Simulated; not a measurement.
Species: Ge0.5+. Configuration: [Ar] 3d10 4s2 4p(up 1.5, down 0) (fractional occupations, a model configuration).

All-electron calculation, scalar-relativistic Kohn-Sham, PBE, spin-polarised, spherical densities, point nucleus. Program: a radial shooting solver on a logarithmic mesh with Libxc functionals.

Energy parts (eV):
total: -57109.844
kinetic: 58144.659
electron-nucleus: -137512.716
Hartree: 24419.244
exchange-correlation: -2161.032

Orbitals (lengths in bohr, moments of r in powers of bohr):
| orbital | occ. | eigenvalue (eV) | <1/r> | <r^4> |
|---|---|---|---|---|
| 1s up | 1 | -10965.34 | 32.38 | 0.00002275 |
| 1s down | 1 | -10965.29 | 32.38 | 0.00002275 |
| 2s up | 1 | -1375.920 | 7.106 | 0.004692 |
| 2s down | 1 | -1375.907 | 7.106 | 0.004692 |
| 2p up | 3 | -1202.852 | 6.967 | 0.003442 |
| 2p down | 3 | -1202.816 | 6.967 | 0.003442 |
| 3s up | 1 | -172.6382 | 2.283 | 0.3265 |
| 3s down | 1 | -172.5842 | 2.283 | 0.3260 |
| 3p up | 3 | -119.7737 | 2.129 | 0.4239 |
| 3p down | 3 | -119.7085 | 2.130 | 0.4221 |
| 3d up | 5 | -33.4910 | 1.779 | 1.226 |
| 3d down | 5 | -33.3583 | 1.784 | 1.174 |
| 4s up | 1 | -16.0948 | 0.6285 | 40.54 |
| 4s down | 1 | -14.8367 | 0.6351 | 40.52 |
| 4p up | 1.5 | -7.8958 | 0.4829 | 124.5 |
| 4p down | 0 | -6.5843 | 0.4792 | 137.5 |

The highest occupied level is 4p up at -7.896 eV. The density falls to 0.001 e/bohr^3 at r = 4.18 bohr.

The calculation behind this needed 0.18 s on one thread (processor not recorded).
